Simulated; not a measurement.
## Energy profile

The step: C₂H₇AlOS ([CH3][CH2][Al]([OH])[SH]) → AlHSO ([OH][Al][S]) + C₂H₆ (CC); bonds formed: C2–H5; bonds broken: Al1–C2, S4–H5 (atoms numbered as in the saddle structure below).

```xyz
12
angstrom
Al -0.0763 1.5954 0.3433
C 0.2443 -0.4617 0.1530
C -0.2221 -1.6562 -0.6875
S -1.5391 1.7883 -1.1068
H -0.6931 0.3212 -0.5992
O 0.9455 2.1881 1.5416
H 1.3284 -0.3315 0.0234
H 0.0603 -0.6696 1.2158
H -0.0467 -1.4772 -1.7503
H -1.2929 -1.8292 -0.5581
H 0.3081 -2.5666 -0.4026
H 0.9839 3.0992 1.8273
```

Electronic energies by CCSD(T) at an estimated basis limit (MP2 extrapolated from triple and quadruple zeta, plus CCSD(T) − MP2 in triple zeta), on PBE0-D4/def2-TZVP structures; C2H7AlOS, closed shell; no counterpoise correction. Computed with an electronic-structure code (basis: def2-TZVPP and def2-QZVPP); correlated methods freeze the cores. Extrapolation: Hartree–Fock as exp(−7.88 √X), correlation as X^−2.97.

**Question.** Give the profile in kcal/mol, counted from the start structure. (To be estimated.)

**Answer.** The calculation gives:
```tsv
point	kcal/mol
start structure	0.00
saddle	47.11
end structure	21.57
separated: AlHSO (linked as [OH][Al][S]; Al1, S4, O6, H12; singlet) + C2H6 (linked as [CH3][CH3]; C2, C3, H5, H7, H8, H9, H10, H11; singlet)	25.57
```

T1 diagnostic: at most 0.016.

For scale, one of the runs: CCSD(T)/def2-TZVPP, 275 basis functions, launched by `dft run in.yaml --threads 8 --pin off --events-out ev --progress --plain --max-ram 19148MiB`. The run took 79 s on 8 CPU threads of an Intel Xeon Platinum 8259CL (shared host), with 7.3 GiB of host memory at its peak.
